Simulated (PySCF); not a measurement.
# [Ra(H2O)7]2+ at several levels of theory

Computed with PySCF 2.14.0 (density fitting, no spin-orbit coupling) at the geometry relaxed with r2SCAN:

```xyz
22
[Ra(H2O)7]2+ (singlet)
Ra    0.0150    0.0000    0.0000
O     0.0018    0.0000    2.8923
H     0.7583    0.0000    3.4996
H    -0.7603    0.0000    3.4926
O     0.0018    0.0000   -2.8923
H     0.7583    0.0000   -3.4996
H    -0.7603    0.0000   -3.4926
O     2.9439    0.0000    0.0000
H     3.5475    0.0000    0.7586
H     3.5475    0.0000   -0.7586
O     0.8609    2.7777    0.0000
H     1.0278    3.3552    0.7605
H     1.0278    3.3552   -0.7605
O    -2.3347    1.7192    0.0000
H    -2.8043    2.0971    0.7592
H    -2.8043    2.0971   -0.7592
O    -2.3347   -1.7192    0.0000
H    -2.8043   -2.0971    0.7592
H    -2.8043   -2.0971   -0.7592
O     0.8609   -2.7777    0.0000
H     1.0278   -3.3552    0.7605
H     1.0278   -3.3552   -0.7605
```

```
 level                                         basis    state  HOMO (eV)  gap (eV)  charge on Ra1 (e)  dipole about the centre of mass (D)  largest force component (eV/Å)
r2SCAN  Ra CRENBL with ECP78, O def2-SVP, H def2-SVP  singlet     -14.20      7.16               1.07                                 0.03                            0.09
  BP86                                      the same  singlet     -13.82      6.30               0.96                                 0.03                            0.62
 wB97X                                      the same  singlet     -18.25     13.22               1.07                                 0.03                            0.12
  TPSS                                      the same  singlet     -13.86      6.32               1.00                                 0.03                            0.49
   PBE                                      the same  singlet     -13.72      5.93               0.91                                 0.03                            0.58
```

Charges are Mulliken's, which hang on the basis. The relaxation used the grid (50, 194), these runs (75, 302) or, all-electron (x2c bases, spin-free X2C Hamiltonian), (99, 590).

Q: What does r2SCAN with Ra CRENBL with ECP78, O def2-TZVP, H def2-TZVP give here?

A: state singlet, HOMO (eV) -14.41, gap (eV) 7.11, charge on Ra1 (e) 1.62, dipole about the centre of mass (D) 0.02, largest force component (eV/Å) 0.29. Time: 56 s on 4 threads of Intel(R) Xeon(R) Platinum 8488C (Sapphire Rapids), with other jobs on the host, from free ions and atoms.

In the first row's basis the gap widens with exact exchange: 5.9 to 7.2 eV for PBE, BP86, TPSS, r2SCAN (none); 13.2 eV for wB97X (rising or full at long range).

No frequency check is given that shows the relaxed geometry to be a minimum.
